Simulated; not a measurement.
Neutral livermorium inside a hard spherical wall (all orbitals vanish at R), configuration held at [Rn] 5f14 6d10 7s2 7p4 and not refilled when levels cross. Calculated with a radial shooting solver on a logarithmic mesh with Libxc functionals: scalar-relativistic Kohn-Sham, PBE, spin-polarised, spherical densities, finite nucleus; open shells are filled with parallel spins first (spin-orbit coupling, left out, can overturn this in heavy ions); Fermi nuclear charge, rms radius 6.12 fm (estimated from 0.836 A^(1/3) + 0.57 fm). Eigenvalues in eV for spin up, with the zero of energy where the potential of the charges vanishes at infinity; a dash marks a level that is unbound or too diffuse for the functional's potential to be trusted. A positive occupied level is held by the wall or, in an anion where self-interaction has pushed it up, behind a barrier. The pressure on the wall is -dE/dV.

R (bohr)	E (hartree)	kinetic (hartree)	e(6p)	e(6d)	e(7s)	e(7p)	e(7d, empty)	e(6f, empty)	pressure (GPa)
free	-51645.1939	70715.077	-94.338	-26.434	-21.753	-5.651	-	-	0
20	-51645.1939	70715.077	-94.338	-26.434	-21.753	-5.651	-	-	< 0.0001
8	-51645.1886	70715.121	-94.076	-26.177	-21.516	-5.441	2.639	6.185	0.232
6	-51645.1350	70715.446	-92.803	-24.947	-20.429	-4.316	6.093	9.983	4.65
5	-51644.9898	70716.194	-90.844	-23.094	-18.826	-2.268	10.922	13.841	24.3
4	-51644.4086	70718.994	-86.254	-18.881	-14.995	3.621	22.854	21.472	165
2.5	-51635.0009	70760.058	-56.463	9.928	20.656	60.307	110.81	66.628	7860
1.5	-51527.1254	71146.624	77.695	178.92	305.82	439.47	564.67	297.24	365000

Cost: 8 timed runs behind this took 0.42 to 0.5 s of wall time each (median 0.47 s), on one thread (processor not recorded).
